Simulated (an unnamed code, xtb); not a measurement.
One start, two levels: C2H8GaN (intended: SMILES C[CH2][GaH][NH2]), flat 2D drawing with 0.05 A of noise.

```xyz
12

C     -0.4148     1.6794    -1.4362
C      0.2627     0.2514    -0.3989
Ga     0.8343    -1.0359     0.6820
N     -0.3992    -1.8127     1.8190
H      0.6389     1.7140    -1.9243
H     -1.3805     1.5452    -0.8855
H     -0.8385     2.4939    -2.0052
H      1.2234     0.4369    -0.9463
H     -0.8242     0.2402     0.1786
H      2.2222    -1.6223     0.6302
H     -0.0265    -2.5088     2.3617
H     -1.2978    -1.3813     1.9251
```
Charge 0, spin multiplicity 1.

With GFN2-xTB in xtb the first stationary point (first-order saddle, 45i cm⁻¹; C1) lies 235.3 kcal/mol below the start; after following the imaginary mode down by a further 0.98 kcal/mol, the intended bonds are there; point group C1.

Task: What does PBE0/def2-TZVP, restricted in the unnamed code give from the same start?

Result: The same connectivity: the first stationary point (very flat minimum (lowest mode 10 cm⁻¹; its symmetry is not resolved)) lies 245.8 kcal/mol below the start; the intended bonds are there; point group C1.
Bond lengths (Å): C1–C2 1.525, C1–H5 1.094, C1–H6 1.093, C1–H7 1.093, C2–Ga3 1.974, C2–H8 1.096, C2–H9 1.095, Ga3–N4 1.821, Ga3–H10 1.569, N4–H11 1.006, N4–H12 1.006; angles (°): C2–C1–H5 111.9, C2–C1–H6 111.8, C2–C1–H7 111.7, H5–C1–H6 107.2, H5–C1–H7 107.2, H6–C1–H7 106.8, C1–C2–Ga3 115.2, C1–C2–H8 110.4, C1–C2–H9 110.6, Ga3–C2–H8 107.1, Ga3–C2–H9 107.7, H8–C2–H9 105.3, C2–Ga3–N4 118.4, C2–Ga3–H10 126.2 (the first ones only). PBE0: Another start of this set ends 0.33 kcal/mol lower at this level (same bonds; that end against this one: another conformation, C–C–Ga–N torsions 0° against 172°; Cs). Bonds are judged by distance (1.2 times the sum of covalent radii, 1.32 for bridging hydrogen, 1.5 where pieces are held stiffly; atoms across a flat four-ring of two O, N, S or halogen bridges, and doubly bridged s-block atoms, are not joined).
